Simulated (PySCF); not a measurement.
Compound: (Cl2Al-mu-CCH)2, C₄H₂Al₂Cl₄.
Structure used (PBE0-D3(BJ)/def2-SVP), in Å, numbered top down from 1:
```
atom  x, y, z in Å
Al1   -0.512    1.177    0.598
Cl2    0.697    2.320    1.876
Cl3   -2.481    1.750    0.155
C4    -0.495   -0.791    1.186
C5    -0.917   -1.503    2.093
Al6    0.529   -1.146   -0.561
Cl7    2.493   -1.735   -0.118
Cl8   -0.679   -2.288   -1.840
C9     0.512    0.828   -1.145
C10    0.938    1.446   -2.115
H11   -1.283   -2.135    2.887
H12    1.314    1.993   -2.966
```

Theory: TDDFT wB97X-D/def2-SVPD, vertical, gas phase, core orbitals frozen in the response in PySCF. The geometry optimisation had not met its thresholds, so the values belong to a structure short of the stationary point.

Frontier orbitals with the atoms that hold most of them (Löwdin shares over 4%, at most four atoms; ? is withheld):

| orbital | ε (eV) | atoms |
| --- | --- | --- |
| LUMO+2 | -0.28 | C9 18%, C4 18%, C10 16%, C5 16% |
| LUMO+1 | -0.34 | C5 23%, C10 22%, C4 12%, C9 12% |
| LUMO | -1.16 | C10 19%, C5 19%, C9 14%, C4 14% |
| HOMO | -10.93 | ? |
| HOMO-1 | -10.97 | Cl2 19%, Cl3 18%, Cl7 17%, Cl8 17% |
| HOMO-2 | -10.98 | Cl7 29%, Cl8 29%, Cl3 19%, Cl2 19% |
| HOMO-3 | -11.08 | Cl3 19%, Cl2 19%, Cl8 17%, Cl7 17% |

Task: Which atoms hold the HOMO, and with what shares?

Result: Cl3 (bonded to Al) 25%; Cl2 (bonded to Al) 25%; Cl7 (bonded to Al) 14%; Cl8 (bonded to Al) 14%.

Task: The HOMO–LUMO gap is 9.77 eV. Where does the response calculation put the lowest singlet, and from which orbitals?

Result: S1 is at 4.89 eV (f = 0.0000), 4.87 eV below the gap, made of HOMO-1→LUMO (37%), HOMO-9→LUMO (29%), HOMO-8→LUMO+1 (17%). Its leading pair isn't HOMO and LUMO; the energies of that pair differ by 9.80 eV. 

Next come S2 at 4.93 eV (f 0.0000), HOMO→LUMO (30%), HOMO-8→LUMO (28%), HOMO-9→LUMO+1 (20%); S3 at 5.78 eV (f 0.029), HOMO-3→LUMO (54%), HOMO-9→LUMO+2 (11%), HOMO-1→LUMO+2 (11%); S4 at 5.92 eV (f 0.0000), HOMO-5→LUMO (18%), HOMO→LUMO+2 (16%), HOMO-10→LUMO (14%); S5 at 6.06 eV (f 0.0002), HOMO-2→LUMO (96%).

Orbitals of the list HOMO-3 to LUMO+2 that lie within 0.01 eV of each other are written together with a slash and their weights summed (≥ marks a lower bound); for degenerate orbitals outside that list single weights are arbitrary.

Löwdin shares depend on the basis, the more so with diffuse functions.

Hardware: one thread of an Arm Neoverse V1, on a shared host. Cost: 11 min (grids of density and orbitals included), 1.6 GiB resident at most.

One conformer stands for the species.
